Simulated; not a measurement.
Spin states of [GeH5Si]+, started from a rough xTB geometry. Each multiplicity (1, 3) was relaxed separately from this start (or a copy with other small noise):

```xyz
7

Si    -1.2868     0.1839    -0.0168
Ge     1.2902    -0.1572    -0.0123
H     -1.6537    -0.7648    -1.0592
H     -1.3687     1.5751    -0.2970
H     -1.5568    -0.2744     1.3740
H      2.1710    -1.4421     0.0722
H      2.4048     0.8794    -0.0609
```

Charge 1. Energies are electronic, without zero-point terms. Only these multiplicities were tried. The multiplicity alone is fixed; the spatial state is the one that the search reached.

Q: Which multiplicity is lowest with PBE0/def2-TZVP (unrestricted), and by how much?

A: Singlet < triplet. The singlet lies lowest; the triplet follows 45.1 kcal/mol above it.

| state | ΔE (kcal/mol) | <S²> | point group | bonding | Hessian |
|---|---|---|---|---|---|
| singlet | 0.0 | 0.00 | Cs | same bonds, trigonal planar | minimum |
| triplet | 45.1 | 2.00 | Cs | same bonds, pyramidal, angles summing to 303° | minimum |

- singlet: distances Ge2–Si1 2.409 Å, Ge2–H6 1.534 Å, Ge2–H7 1.534 Å; angles at Ge2 111, 124, 124°.
- triplet: distances Ge2–Si1 2.736 Å, Ge2–H6 1.547 Å, Ge2–H7 1.547 Å; angles at Ge2 91, 91, 122°.
